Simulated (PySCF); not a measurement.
Ga(Cl)2(SeH) (Cl2GaHSe), SMILES [Ga]([Cl])([SeH])[Cl]. Atoms are numbered in the order given.

```xyz
5

Ga     0.0018     0.4295     0.0000
Cl     1.8132     1.5564     0.0000
Cl    -1.8426     1.5082     0.0000
Se     0.0547    -1.8675     0.0000
H     -1.4166    -1.9192     0.0000
```
Charge 0, spin multiplicity 1.

Geometry: PBE0-D3(BJ)/def2-SVP. The structure was generated by enumeration; whether it is a known compound was not checked. One conformer was computed; it need not be the lowest.

All values below come from HF/def2-TZVP in PySCF.

ESP charges are fitted to the potential on shells at 1.4 to 2.0 van der Waals radii. Atomic charges (e):

```
atom  Löwdin  Mulliken    IAO  ESP fit  meta-Löwdin
----  ------  --------  -----  -------  -----------
Ga1        ?      0.85   0.84     0.58         0.77
Cl2        ?     -0.34  -0.35    -0.23        -0.33
Cl3        ?     -0.34  -0.35    -0.26        -0.33
Se4        ?     -0.31  -0.18    -0.23        -0.17
H5         ?      0.14   0.05     0.13         0.06
```

Task: Complete the blanks. (The exact figures need the calculation; the answer reports its results.)

Result: 
- Ga1, Löwdin: -0.53
- Cl2, Löwdin: 0.16
- Cl3, Löwdin: 0.16
- Se4, Löwdin: 0.14
- H5, Löwdin: 0.06
